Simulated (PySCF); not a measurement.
# Removal energies of Md⁶⁵⁺ from EOM-IP-GCCSD

Reference: closed-shell Md⁶⁵⁺, [Kr]; one electron is removed. Calculated with PySCF 2.14, two-component X2C-1e with screened spin-orbit coupling, an even-tempered Gaussian basis (17 s from 5.3 bohr⁻², ratio 2.6; 16 p from 6.9 bohr⁻², ratio 2.6; 11 d from 6.9 bohr⁻², ratio 2.6; 5 f from 7.1 bohr⁻², ratio 2.8); frozen [Ar] 3d10; the 110 highest virtual spinors dropped; of the others 74 kept and the rest restored at second order. No Breit or QED terms. Binding energies in eV.

| level | Koopmans | second order | EOM-CCSD |
| --- | --- | --- | --- |
| 4p1/2 | 5232.4 | 5232.0 | 5231.8 |
| 4p3/2 | 4718.1 | 4719.4 | 4719.5 |

For comparison, the ionisation energy of Md⁶⁵⁺ is 4720 ± 30 eV (theoretical estimate listed by NIST; NIST Atomic Spectra Database, ionization energies).

Cost: the PySCF run behind this needed 2.1 s on one thread of Arm Neoverse V2. The host was shared, so the time is rough. Work shared with other runs, such as the integrals, isn't counted.
